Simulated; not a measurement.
All-electron atom: Fm XXXV in [Kr] 4d10 4f14 5s2 5p4 (the NIST ground configuration). Method: Dirac Kohn-Sham, BLYP, spin-unpolarised, spherical densities, finite nucleus; open shells fill j = l - 1/2 first; Fermi nuclear charge, rms radius 5.89 fm (estimated from 0.836 A^(1/3) + 0.57 fm); computed with a radial shooting solver on a logarithmic mesh with Libxc functionals.

Spin-orbit splittings of the eigenvalues, e(l+1/2) - e(l-1/2), with zeta = 2 splitting/(2l+1) and mean radii in bohr:

shell  occ.  splitting (eV)  zeta (eV)  <r> j=l-1/2  <r> j=l+1/2
2p        6            5850       3900      0.03949      0.05087
3p        6            1381      921.0       0.1206       0.1409
3d       10           266.0      106.4       0.1208       0.1266
4p        6           382.7      255.1       0.2736       0.3109
4d       10           68.97      27.59       0.3032       0.3137
4f       14           19.68      5.622       0.2932       0.2980
5p        4           123.5      82.30       0.5388       0.5943

The run behind this took 0.12 s of wall time on one thread (processor not recorded).
